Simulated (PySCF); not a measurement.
# Steps of a relaxation of Tm(CH3)3

Tm(CH3)3 (singlet in the valence; each metal's 4f electrons, 12 of them, lie in its core potential, out of spins and levels; a saddle point, relaxed within its symmetry). PySCF 2.14.0, RKS PBE0, Tm lcecp-1-SVP with ECP58, C def2-SVP, H def2-SVP; non-relativistic Hamiltonian with scalar-relativistic core potentials where named; density fitting; no spin-orbit coupling. Origin of the start: template. Columns: position (Å) and force (eV/Å). Energies are counted from the last step; some of the 6 steps are shown. Forces carry noise of the integration grid, about 0.01 to 0.03 eV/Å.

Run from Python with OMP_NUM_THREADS=2. Where DIIS fails, smearing, a level shift and second-order steps follow.
It took 30 s on 2 threads of Arm Neoverse V1, with other jobs on the host, from the converged density of the start.

```xyz
13
step 0  E = 0.147 eV
Tm    0.0000    0.0000    0.0000     0.00    0.00    0.00
C     2.4035    0.0000    0.0000    -1.52   -0.09    0.00
H     2.7668    0.5138   -0.8900     0.40    0.25   -0.33
H     2.7668    0.5138    0.8900     0.40    0.25    0.33
H     2.7668   -1.0277    0.0000     0.38   -0.40    0.00
C    -1.2017    2.0815    0.0000     0.84   -1.27    0.00
H    -1.8284    2.1392   -0.8900    -0.42    0.23   -0.33
H    -1.8284    2.1392    0.8900    -0.42    0.23    0.33
H    -0.4934    2.9100    0.0000     0.16    0.53    0.00
C    -1.2018   -2.0815    0.0000     0.68    1.36    0.00
H    -0.9384   -2.6530   -0.8900     0.01   -0.47   -0.33
H    -0.9384   -2.6530    0.8900     0.01   -0.47    0.33
H    -2.2734   -1.8823    0.0000    -0.54   -0.13    0.00
```

```xyz
13
step 2  E = 0.001 eV
Tm    0.0000    0.0000    0.0000     0.00    0.00    0.00
C     2.3541   -0.0054    0.0000     0.08    0.00    0.00
H     2.7892    0.5152   -0.8802    -0.02   -0.05    0.06
H     2.7892    0.5152    0.8802    -0.02   -0.05   -0.06
H     2.7902   -1.0263    0.0000     0.00    0.08    0.00
C    -1.1724    2.0414    0.0000    -0.04    0.07    0.00
H    -1.8408    2.1579   -0.8802     0.05    0.00    0.06
H    -1.8408    2.1579    0.8802     0.05    0.00   -0.06
H    -0.5064    2.9295    0.0000    -0.07   -0.05    0.00
C    -1.1817   -2.0360    0.0000    -0.04   -0.07    0.00
H    -0.9484   -2.6732   -0.8802    -0.03    0.04    0.06
H    -0.9484   -2.6732    0.8802    -0.03    0.04   -0.06
H    -2.2839   -1.9033    0.0000     0.07   -0.04    0.00
```

```xyz
13
step 3  E = 0.000 eV
Tm    0.0000    0.0000    0.0000     0.00    0.00    0.00
C     2.3550   -0.0054    0.0000     0.02   -0.01    0.00
H     2.7898    0.5136   -0.8789     0.00   -0.01    0.01
H     2.7898    0.5136    0.8789     0.00   -0.01   -0.01
H     2.7927   -1.0236    0.0000     0.01    0.02    0.00
C    -1.1728    2.0422    0.0000     0.00    0.02    0.00
H    -1.8397    2.1593   -0.8789     0.01    0.00    0.02
H    -1.8397    2.1593    0.8789     0.01    0.00   -0.02
H    -0.5099    2.9304    0.0000    -0.02    0.00    0.00
C    -1.1822   -2.0367    0.0000    -0.02   -0.01    0.00
H    -0.9501   -2.6729   -0.8789    -0.01    0.01    0.01
H    -0.9501   -2.6729    0.8789    -0.01    0.01   -0.01
H    -2.2828   -1.9068    0.0000     0.02   -0.02    0.00
```

Question: Where does the relaxation end?

Answer: It converges at step 5 in C3h:
```xyz
13
step 5  E = 0
Tm    0.0000    0.0000    0.0000
C     2.3561   -0.0068    0.0000
H     2.7905    0.5126   -0.8779
H     2.7905    0.5126    0.8779
H     2.7980   -1.0222    0.0000
C    -1.1722    2.0438    0.0000
H    -1.8392    2.1603   -0.8779
H    -1.8392    2.1603    0.8779
H    -0.5137    2.9343    0.0000
C    -1.1839   -2.0370    0.0000
H    -0.9513   -2.6730   -0.8779
H    -0.9513   -2.6730    0.8779
H    -2.2843   -1.9120    0.0000
```

Question: How did the contacts change?

Answer: 
| contact | start (Å) | end (Å) |
| --- | --- | --- |
| Tm1–C2 (CH3) | 2.404 | 2.356 |
| Tm1–C6 (CH3) | 2.404 | 2.356 |
| Tm1–C10 (CH3) | 2.404 | 2.356 |


An lcecp potential fixes the number of 4f electrons, so in runs with it no electron can move into or out of that shell.
